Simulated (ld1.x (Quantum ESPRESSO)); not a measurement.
# Pseudopotential generation for curium: PAW, PBE, scalar-relativistic.

ld1.x (Quantum ESPRESSO) 7.5 input, shortened:

```
&input
   title='Cm', zed=96., rel=1, dft='PBE', iswitch=3,
   config='[Rn] 5f7 6d1 7s2 7p0'
 /
 &inputp
   pseudotype=3, lpaw=.true., tm=.true., lloc=-1, rcloc=1.05,
   nlcc=.true., new_core_ps=.true.,
   which_augfun='BESSEL', rmatch_augfun=0.70
 /
6
6S  1  0   2.00   0.00  0.70  0.80  0.0
7S  2  0   2.00   0.00  0.70  0.80  0.0
6P  2  1   6.00   0.00  2.25  2.50  0.0
7P  3  1   0.00   0.00  2.25  2.50  0.0
6D  3  2   1.00   0.00  1.85  2.50  0.0
6D  3  2   0.00   4.50  1.85  2.50  0.0
 &test
   configts(1)='6s2 6p6 6d1 7s2 7p0'
 /
```

All-electron outer shells of the reference configuration (PBE, scalar-relativistic, ld1.x):

| shell | level (eV) | outermost node (bohr) | outermost maximum (bohr) |
| --- | --- | --- | --- |
| 5d | -121.04 | 0.40 | 0.73 |
| 6s | -56.05 | 0.72 | 1.23 |
| 6p | -25.95 | 0.82 | 1.49 |
| 5f | -6.80 | 0.40 | 0.91 |
| 7s | -4.53 | 1.60 | 3.23 |
| 6d | -2.01 | 0.98 | 2.25 |
| 7p | -1.11 | 2.06 | 4.82 |

Question: Is a potential produced?

Answer: No. ld1.x (Quantum ESPRESSO) 7.5 stopped with "new_paw_hamiltonian: negative rho": the spherical valence density built from the smooth waves and the augmentation charge turned negative at some radius.

Timing: the calculation behind this lasted 0.27 s of wall time on one thread (processor not recorded).
